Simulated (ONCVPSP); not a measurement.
## Building the ONCV potential for Pd (Z = 46) (PBE, fully relativistic).

Input for ONCVPSP 4.0.1:

```
# ATOM AND REFERENCE CONFIGURATION
# atsym  z   nc   nv     iexc    psfile
  Pd 46.00    6    3        4      upf
#
#   n    l    f
    1    0    2.00
    2    0    2.00
    2    1    6.00
    3    0    2.00
    3    1    6.00
    3    2   10.00
    4    0    2.00
    4    1    6.00
    4    2    9.00
#
# PSEUDOPOTENTIAL AND OPTIMIZATION
# lmax
    2
#
#   l,   rc,      ep,       ncon, nbas, qcut
    0    0.95    0.00    3    7    8.10
    1    1.00    0.00    4    8    7.20
    2    1.60    0.00    4    9    8.80
#
# LOCAL POTENTIAL
# lloc, lpopt,  rc(5),   dvloc0
    4    3    0.90    2.00
#
# VANDERBILT-KLEINMAN-BYLANDER PROJECTORs
# l, nproj, debl
    0    2    1.50
    1    3    3.80
    2    1    3.00
#
# MODEL CORE CHARGE
# icmod, fcfact, rcfact
    2    0.25    0.95
#
# LOG DERIVATIVE ANALYSIS
# epsh1, epsh2, depsh
   -5.00    5.00    0.04
#
# OUTPUT GRID
# rlmax, drl
    6.00    0.01
#
# TEST CONFIGURATIONS
# ncnf
    4
# nvcnf
#   n    l    f
    3
    4    0    2.00
    4    1    6.00
    4    2   10.00
#
    3
    4    0    2.00
    4    1    6.00
    4    2    8.00
#
    3
    4    0    2.00
    4    1    6.00
    4    2    7.00
#
    3
    4    0    1.00
    4    1    6.00
    4    2   10.00
#
```

Command:

```bash
oncvpspr.x < Pd.dat > Pd.out
```

The program printed (shortened: citation, most of the input echo, consistency checks and plot data are left out):

```
ONCVPSP  (Optimized Norm-Conservinng Vanderbilt PSeudopotential)
relativistic version 4.0.1

#   n    l    f        energy (Ha)
    1    0    2.00    -8.8801251D+02
    2    0    2.00    -1.2997440D+02
    2    1    6.00    -1.1472764D+02    -1.2058555D+02
    3    0    2.00    -2.3776135D+01
    3    1    6.00    -1.9050221D+01    -2.0071213D+01
    3    2   10.00    -1.2288823D+01    -1.2492380D+01
    4    0    2.00    -3.5510199D+00
    4    1    6.00    -2.2435405D+00    -2.4071809D+00
    4    2    9.00    -5.3007339D-01    -5.4769696D-01

Reference configufation results
  iterations    21
  all-electron total energy (Ha)   -5.04660573D+03

Begin loop to  construct optimized pseudo wave functions
and semi-local pseudopoentials for all angular momenta

WARNING wellstate: negative energy specified for n= 5 l=  0
WARNING scattering state with energy  0.25000000
WARNING will be used for the first projector

   Wellstate for l =  0  n =  6 kap= -1
     eigenvalue =   0.2500
     asymptotic potential =   0.7500
     half-point radius =  5.4236

Calculating optimized projector #   1

 for l=   0

    Fraction of norm inside rc  0.543399
    Optimizing pswf for qcut=   8.11 a_B^-1,  ecut=  32.90 Ha
    Residual kinetic energy error=  2.35D-03 Ha

    Energy error per electron        Cutoff
         Ha          eV             Ha
         0.01000     0.27211       28.03
         0.00100     0.02721       50.47
         0.00010     0.00272      150.45

Calculating optimized projector #   2

 for l=   0

    Fraction of norm inside rc  0.022177
    Optimizing pswf for qcut=   8.11 a_B^-1,  ecut=  32.90 Ha
    Residual kinetic energy error=  3.20D-04 Ha

    Energy error per electron        Cutoff
         Ha          eV             Ha
         0.01000     0.27211       20.63
         0.00100     0.02721       29.03
         0.00010     0.00272       50.90
         0.00001     0.00027      196.90

   Wellstate for l =  1  n =  6 kap= -2
     eigenvalue =   1.5565
     asymptotic potential =   2.0565
     half-point radius =  3.1242

   Wellstate for l =  1  n =  7 kap= -2
     eigenvalue =   5.3565
     asymptotic potential =   5.8565
     half-point radius =  2.5935

Calculating optimized projector #   1

 for l=   1

    Fraction of norm inside rc  0.485724
    Optimizing pswf for qcut=   7.19 a_B^-1,  ecut=  25.84 Ha
    Residual kinetic energy error=  1.53D-02 Ha

    Energy error per electron        Cutoff
         Ha          eV             Ha
         0.01000     0.27211       29.68
         0.00100     0.02721      166.81
         0.00010     0.00272      204.64
         0.00001     0.00027      266.19

Calculating optimized projector #   2

 for l=   1

    Fraction of norm inside rc  0.038913
    Optimizing pswf for qcut=   7.19 a_B^-1,  ecut=  25.84 Ha
    Residual kinetic energy error=  3.35D-03 Ha

    Energy error per electron        Cutoff
         Ha          eV             Ha
         0.01000     0.27211       12.20
         0.00100     0.02721       49.70
         0.00010     0.00272      233.37
         0.00001     0.00027      280.31

Calculating optimized projector #   3

 for l=   1

    Fraction of norm inside rc  0.030117
    Optimizing pswf for qcut=   7.19 a_B^-1,  ecut=  25.84 Ha
    Residual kinetic energy error=  7.72D-03 Ha

    Energy error per electron        Cutoff
         Ha          eV             Ha
         0.01000     0.27211       22.48
         0.00100     0.02721       68.87
         0.00010     0.00272      175.11
         0.00001     0.00027      214.54

   Wellstate for l =  1  n =  6 kap=  1
     eigenvalue =   1.3928

   Wellstate for l =  1  n =  7 kap=  1
     eigenvalue =   5.3379

Calculating optimized projector #   1

 for l=   1

    Fraction of norm inside rc  0.520801
    Optimizing pswf for qcut=   7.19 a_B^-1,  ecut=  25.84 Ha
    Residual kinetic energy error=  1.61D-02 Ha

    Energy error per electron        Cutoff
         Ha          eV             Ha
         0.01000     0.27211       30.71
         0.00100     0.02721      172.60
         0.00010     0.00272      207.82
         0.00001     0.00027      273.93

Calculating optimized projector #   2

 for l=   1

    Fraction of norm inside rc  0.038812
    Optimizing pswf for qcut=   7.19 a_B^-1,  ecut=  25.84 Ha
    Residual kinetic energy error=  3.31D-03 Ha

    Energy error per electron        Cutoff
         Ha          eV             Ha
         0.01000     0.27211       12.64
         0.00100     0.02721       37.64
         0.00010     0.00272      184.52
         0.00001     0.00027      276.26

Calculating optimized projector #   3

 for l=   1

    Fraction of norm inside rc  0.030224
    Optimizing pswf for qcut=   7.19 a_B^-1,  ecut=  25.84 Ha
    Residual kinetic energy error=  7.29D-03 Ha

    Energy error per electron        Cutoff
         Ha          eV             Ha
         0.01000     0.27211       18.04
         0.00100     0.02721       68.33
         0.00010     0.00272      182.56
         0.00001     0.00027      278.20

Calculating optimized projector #   1

 for l=   2

    Fraction of norm inside rc  0.659765
    Optimizing pswf for qcut=   8.81 a_B^-1,  ecut=  38.78 Ha
    Residual kinetic energy error=  2.43D-06 Ha

    Energy error per electron        Cutoff
         Ha          eV             Ha
         0.01000     0.27211       22.00
         0.00100     0.02721       27.88
         0.00010     0.00272       32.50
         0.00001     0.00027       36.39

Calculating optimized projector #   1

 for l=   2

    Fraction of norm inside rc  0.671873
    Optimizing pswf for qcut=   8.81 a_B^-1,  ecut=  38.78 Ha
    Residual kinetic energy error=  2.77D-06 Ha

    Energy error per electron        Cutoff
         Ha          eV             Ha
         0.01000     0.27211       22.26
         0.00100     0.02721       28.15
         0.00010     0.00272       32.69
         0.00001     0.00027       36.67

Construct Vanderbilt / Kleinmman-Bylander projectors

B matrix Hermiticity error, ll=  0  kap= -1
   1   2   -4.2358D-04

  Orthonormal projector coefficients  1.8241E+01  2.0791E+00

B matrix Hermiticity error, ll=  1  kap= -2
   1   2   -4.9122D-04
   1   3    1.0162D-03
   2   3    1.8137D-04

  Orthonormal projector coefficients -2.9277E+02  1.3021E+01  3.2743E+00

B matrix Hermiticity error, ll=  1  kap=  1
   1   2   -5.3061D-04
   1   3    1.0744D-03
   2   3    1.8537D-04

  Orthonormal projector coefficients -5.1092E+02  1.2713E+01  3.5782E+00

 Orthonormal scalar projector coefficients, l =  1
 -3.6203E+02  1.2889E+01 -3.3368E+00  3.2642E+00  2.6778E-02  2.9603E-04

 Orthonormal spin-orbit projector coefficients, l =  1
  1.6097E+02 -1.5515E+01 -9.5135E-01  7.3861E-01  2.0422E-01 -8.9939E-03

 Orthonormal scalar projector coefficients, l =  2
  2.7198E+00  3.0223E-04

 Orthonormal spin-orbit projector coefficients, l =  2
  2.7113E-02 -2.0212E-02

Model core correction analysis
  based on d2Exc/dn_idn_j

d2excae - all-electron derivatives

   -2.610081D-02   -2.309038D-02   -1.399059D-02
   -2.309045D-02   -2.137882D-02   -1.440916D-02
   -1.399069D-02   -1.440920D-02   -1.407671D-02

d2excps - pseudofunction derivatives with no core correction

   -3.851611D-02   -3.373924D-02   -2.027501D-02
   -3.373959D-02   -3.085922D-02   -2.053349D-02
   -2.027537D-02   -2.053363D-02   -1.979352D-02

rms 2nd derivative error    8.547316E-03

amplitude prefactor, scale prefactor
   11.6489    1.1510

d2excps - pseudofunction derivatives with core correction

   -3.447495D-02   -3.055116D-02   -1.921358D-02
   -3.055137D-02   -2.830699D-02   -1.978272D-02
   -1.921384D-02   -1.978283D-02   -1.958366D-02

rms 2nd derivative error    6.429901E-03

Pseudoatom total energy -127.357787

Diagnostic tests using Vanderbilt-Kleinman-Bylander pseudopotentials
  relativistic with J = L +/- 1/2 projectors

   l  kap   rcore       rmatch      e in        delta e    norm test   slope test

   0  -1   0.9553653   0.9843723  -3.5510199   0.0000560   1.0002028   1.0003828
   0  -1   0.9553653   0.9843723   0.2500000   0.0003057   1.0006387   1.0006387

   1  -2   1.0021975   1.0326264  -2.2435405  -0.0000726   1.0001822   1.0003043
   1   1   1.0021975   1.0326264  -2.4071809   0.0000220   1.0001996   1.0002015
   1  -2   1.0021975   1.0326264   1.5564595   0.0000200   1.0005751   1.0005751
   1   1   1.0021975   1.0326264   1.5379094   0.0000188   1.0005908   1.0005908
   1  -2   1.0021975   1.0326264   5.3564595   0.0000491   1.0008095   1.0008095
   1   1   1.0021975   1.0326264   5.3362661   0.0000776   1.0008184   1.0008184

   2  -3   1.6076585   1.6564705  -0.5300734  -0.0000074   0.9999969   1.0000245
   2   2   1.6076585   1.6564705  -0.5476970   0.0000048   1.0000032   0.9999878

Diagnostic tests using Vanderbilt-Kleinman-Bylander pseudopotentials
  relativistic with scalar and spin-orbit non-local projectors

   l  kap   rcore       rmatch      e in        delta e    norm test   slope test

   0  -1   0.9553653   0.9843723  -3.5510199   0.0000560   1.0002028   1.0003828
   0  -1   0.9553653   0.9843723   0.2500000   0.0003057   1.0006387   1.0006387

   1  -2   1.0021975   1.0326264  -2.2435405  -0.0026492   1.0000081   0.9963870
   1   1   1.0021975   1.0326264  -2.4071809  -0.0027318   1.0000526   0.9970223
   1  -2   1.0021975   1.0326264   1.5564595  -0.0037485   1.0003643   1.0003643
   1   1   1.0021975   1.0326264   1.5379094  -0.0034722   1.0003460   1.0003460
   1  -2   1.0021975   1.0326264   5.3564595  -0.0018626   1.0005584   1.0005584
   1   1   1.0021975   1.0326264   5.3362661  -0.0014481   1.0005841   1.0005841

   2  -3   1.6076585   1.6564705  -0.5300734  -0.0000501   1.0000101   0.9999504
   2   2   1.6076585   1.6564705  -0.5476970  -0.0000393   1.0000177   0.9999174

Ghost test for J = L + 1/2

 Testing for bound ghosts
   n   l    E NL Schr. Eq   E Basis Diag.   E Cutoff

   1   0       -3.550964       -3.549887    205.35

       1                     -120.460359    392.53  WARNING - GHOST(-)
   2   1       -2.243613       -2.240022    392.53

   3   2       -0.530081       -0.527709    133.30

 Testing for highly-localized positive-energy ghosts
       l    <radius>/rc     E Basis Diag.   E Cutoff

       0        0.608346       11.362721    205.35  WARNING - GHOST(+)

       1        0.661498       83.281791    392.53  WARNING - GHOST(+)

Ghost test for J = L - 1/2

 Testing for bound ghosts
   n   l    E NL Schr. Eq   E Basis Diag.   E Cutoff

   1   0       -3.550964       -3.549887    205.35

       1                     -326.903766    392.53  WARNING - GHOST(-)
   2   1       -2.407159       -2.404559    392.53

   3   2       -0.547692       -0.545588    133.30

 Testing for highly-localized positive-energy ghosts
       l    <radius>/rc     E Basis Diag.   E Cutoff

       0        0.608346       11.362721    205.35  WARNING - GHOST(+)

Test configuration 0

   n   l kap    f        eae           eps        diff
   1   0  -1  2.0000 -888.01251174
   2   0  -1  2.0000 -129.97439625
   2   1  -2  4.0000 -114.72764223
   2   1   1  2.0000 -120.58555265
   3   0  -1  2.0000  -23.77613505
   3   1  -2  4.0000  -19.05022063
   3   1   1  2.0000  -20.07121341
   3   2  -3  6.0000  -12.28882259
   3   2   2  4.0000  -12.49238009
   4   0  -1  2.0000   -3.55101989   -3.55096387    5.60E-05
   4   1  -2  4.0000   -2.24354052   -2.24361315   -7.26E-05
   4   1   1  2.0000   -2.40718090   -2.40715894    2.20E-05
   4   2  -3  5.4000   -0.53007339   -0.53008075   -7.36E-06
   4   2   2  3.6000   -0.54769696   -0.54769213    4.83E-06

    Total energies and differences
      AE_ref= -5.04660573E+03  AE_tst= -5.04660573E+03  dif=  0.00E+00
      PS_ref= -1.27357787E+02  PS_tst= -1.27357787E+02  dif= -3.55E-13
      PSP excitation error=  3.55E-13

Test configuration 1

   n   l kap    f        eae           eps        diff
   1   0  -1  2.0000 -887.59625507
   2   0  -1  2.0000 -129.55597344
   2   1  -2  4.0000 -114.30940848
   2   1   1  2.0000 -120.16738464
   3   0  -1  2.0000  -23.35727345
   3   1  -2  4.0000  -18.63134762
   3   1   1  2.0000  -19.65236550
   3   2  -3  6.0000  -11.86986916
   3   2   2  4.0000  -12.07343301
   4   0  -1  2.0000   -3.13414646   -3.13426158   -1.15E-04
   4   1  -2  4.0000   -1.83005312   -1.83023564   -1.83E-04
   4   1   1  2.0000   -1.99270251   -1.99282372   -1.21E-04
   4   2  -3  6.0000   -0.14263974   -0.14265523   -1.55E-05
   4   2   2  4.0000   -0.15861910   -0.15862737   -8.27E-06

    Total energies and differences
      AE_ref= -5.04660573E+03  AE_tst= -5.04694088E+03  dif= -3.35E-01
      PS_ref= -1.27357787E+02  PS_tst= -1.27692940E+02  dif= -3.35E-01
      PSP excitation error=  1.02E-05

Test configuration 2

   n   l kap    f        eae           eps        diff
   1   0  -1  2.0000 -888.52902505
   2   0  -1  2.0000 -130.49518915
   2   1  -2  4.0000 -115.24816850
   2   1   1  2.0000 -121.10597673
   3   0  -1  2.0000  -24.29469071
   3   1  -2  4.0000  -19.56875243
   3   1   1  2.0000  -20.58982827
   3   2  -3  6.0000  -12.80785722
   3   2   2  4.0000  -13.01144774
   4   0  -1  2.0000   -4.05796450   -4.05754131    4.23E-04
   4   1  -2  4.0000   -2.74355637   -2.74339611    1.60E-04
   4   1   1  2.0000   -2.90922397   -2.90891264    3.11E-04
   4   2  -3  4.8000   -0.99633243   -0.99623034    1.02E-04
   4   2   2  3.2000   -1.01569014   -1.01555950    1.31E-04

    Total energies and differences
      AE_ref= -5.04660573E+03  AE_tst= -5.04584065E+03  dif=  7.65E-01
      PS_ref= -1.27357787E+02  PS_tst= -1.26592743E+02  dif=  7.65E-01
      PSP excitation error=  4.02E-05

Test configuration 3

   n   l kap    f        eae           eps        diff
   1   0  -1  2.0000 -889.12536042
   2   0  -1  2.0000 -131.09766786
   2   1  -2  4.0000 -115.85036052
   2   1   1  2.0000 -121.70804688
   3   0  -1  2.0000  -24.89119012
   3   1  -2  4.0000  -20.16517678
   3   1   1  2.0000  -21.18648969
   3   2  -3  6.0000  -13.40531011
   3   2   2  4.0000  -13.60898855
   4   0  -1  2.0000   -4.63086662   -4.62973436    1.13E-03
   4   1  -2  4.0000   -3.30634701   -3.30568998    6.57E-04
   4   1   1  2.0000   -3.47498808   -3.47410347    8.85E-04
   4   2  -3  4.2000   -1.52141631   -1.52092400    4.92E-04
   4   2   2  2.8000   -1.54257175   -1.54201766    5.54E-04

    Total energies and differences
      AE_ref= -5.04660573E+03  AE_tst= -5.04457805E+03  dif=  2.03E+00
      PS_ref= -1.27357787E+02  PS_tst= -1.25330428E+02  dif=  2.03E+00
      PSP excitation error=  3.22E-04

Test configuration 4

   n   l kap    f        eae           eps        diff
   1   0  -1  2.0000 -888.18709965
   2   0  -1  2.0000 -130.10278554
   2   1  -2  4.0000 -114.85849546
   2   1   1  2.0000 -120.71754110
   3   0  -1  2.0000  -23.90117433
   3   1  -2  4.0000  -19.17491332
   3   1   1  2.0000  -20.19640877
   3   2  -3  6.0000  -12.41171076
   3   2   2  4.0000  -12.61537753
   4   0  -1  1.0000   -3.61607056   -3.61788970   -1.82E-03
   4   1  -2  4.0000   -2.29970762   -2.30112248   -1.41E-03
   4   1   1  2.0000   -2.46607002   -2.46775872   -1.69E-03
   4   2  -3  6.0000   -0.56433675   -0.56413068    2.06E-04
   4   2   2  4.0000   -0.58289720   -0.58267901    2.18E-04

    Total energies and differences
      AE_ref= -5.04660573E+03  AE_tst= -5.04357643E+03  dif=  3.03E+00
      PS_ref= -1.27357787E+02  PS_tst= -1.24327501E+02  dif=  3.03E+00
      PSP excitation error= -9.79E-04
```

Note: ghosts flagged at negative energy: p3/2 at -3277.9 eV, p1/2 at -8895.5 eV; GHOST(+) flagged for s at 309.2 eV. A true bound ghost makes a file unfit for plane-wave use.

The run took about 6 s on one core of a shared server CPU.
